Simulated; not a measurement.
Reactions of CH9BOSi2 (`B[SiH2]OC[SiH3]`).

Computed with an electronic-structure code on PBE0-D4/def2-TZVP structures; ΔE is electronic, products minus reactants. CCSD(T)/CBS is the MP2 limit (def2-TZVPP, def2-QZVPP) plus CCSD(T) − MP2 in def2-TZVPP, frozen cores. This one scheme is used for every species, atoms too. Open shells (•) are unrestricted, without spin–orbit coupling. Spin–orbit coupling would lower the free atoms: a little for B, C, O, Si. For As, Ge outer-core shells are correlated without core-valence functions, so the limit isn't a true one: a few kJ/mol of doubt a bond, and 10 to 20 or more in all where bonds break to atoms. Scalar relativity is left out up to krypton. One conformer a species, not always the lowest.

| reaction | HF/CBS(def2) (kJ/mol) | CCSD/CBS(def2) (kJ/mol) | CCSD(T)/CBS(def2) (kJ/mol) |
| --- | --- | --- | --- |
| `B[SiH2]OC[SiH3]` + `C=C[Si](O)(O)O` → `C=C[Si](O)(O)O[SiH3]` + `B[SiH2]OC` | -148 | -126 | -122 |
| `B[SiH2]OC[SiH3]` + H–F → `F[SiH2]OC[SiH3]` + BH₃ | -207 | -177 | -174 |
| `B[SiH2]OC[SiH3]` → B• + C• + 9 H• + O• + 2 Si• | 3539 | 4611 | 4658 |
| `B[SiH2]OC[SiH3]` → `C[SiH2]OB[SiH3]` | -257 | -263 | -265 |
| `B[SiH2]OC[SiH3]` + NH₃ → `N[SiH2]OC[SiH3]` + BH₃ | -102 | -87 | -85 |
| `B[SiH2]OC[SiH3]` → `CB[SiH](O)[SiH3]` | -95 | -121 | -124 |
| `B[SiH2]OC[SiH3]` + `S[CH2][GeH3]` → `[SiH3]S[CH2][GeH3]` + `B[SiH2]OC` | -78 | -75 | -76 |
| `B[SiH2]OC[SiH3]` + `O=CO` → `O=COC[SiH3]` + `B[SiH2]O` | -5 | -9 | -10 |
| `B[SiH2]OC[SiH3]` + `[AsH3]` → `[SiH3]C[AsH2]` + `B[SiH2]O` | -69 | -84 | -85 |
| `B[SiH2]OC[SiH3]` + H₂ → `B[SiH2]OC` + SiH₄ | -68 | -44 | -39 |

Largest T1 diagnostic: 0.016, for `O=CO`.

Wall times of runs on species here (2 to 15 atoms): PBE0-D4/def2-TZVPP single point (20 runs), 0.05 to 5.5 s each on 2 to 4 threads, plus one NVIDIA H100 GPU for one of the runs; CCSD(T)/def2-TZVPP single point (20 runs), 0.1 s to 14 min each on 2 to 4 threads, plus one NVIDIA H100 GPU for one of the runs. They ran on various AMD EPYC and Arm Neoverse processors (where recorded). Some hosts and some GPUs were shared, and the program was a development build.
